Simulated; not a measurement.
Reaction (ligand exchange at a Zn–C bond): `[ZnH][C]1=C[SiH2]1` + silanol → `[SiH3][O][ZnH]` + `C1=C[SiH2]1`

Isolated molecules relaxed with PBE0-D4/def2-TZVP; ΔE leaves out vibrations. CBS: MP2 limit from def2 TZ/QZ plus the TZ coupled-cluster correction, frozen cores. Functionals use def2-TZVPP. Scalar relativity is left out up to krypton.

```json
{"level": "PBE-D4", "ΔE (eV)": "-0.50"}
{"level": "PBE0-D4", "ΔE (eV)": "-0.54"}
{"level": "PBE", "ΔE (eV)": "-0.51"}
{"level": "SCS-MP2/def2-TZVPP", "ΔE (eV)": "-0.63"}
```

Question: What does CCSD(T)/CBS give? (Best estimate.)

Answer: The calculation gave: -0.63 eV. The listed levels differ from it by 0.13, 0.09, 0.12, 0.00 eV.

Largest T1 diagnostic among the species: 0.016.

From PBE to PBE0 (25 % exact exchange), in def2-TZVPP and without D4, ΔE moves by −0.04 eV. In def2-TZVPP, CCSD(T) changes the Hartree–Fock value by +0.19 eV (the triples alone add +0.04 eV) and MP2 changes it by +0.22 eV.

CCSD(T)/CBS has its own doubt, a few kJ/mol, so smaller differences from it don't rank the levels.

Wall times of runs on species here (6 to 8 atoms): PBE-D4/def2-TZVPP single point (4 runs), 1.1 to 2.4 s each; PBE0-D4/def2-TZVP vibrational analysis (3 runs), 22 to 38 s each. They ran on 2 to 4 threads of Arm Neoverse V1 or Intel Xeon at 2.7 GHz (where recorded). Some hosts were shared, and the program was a development build.
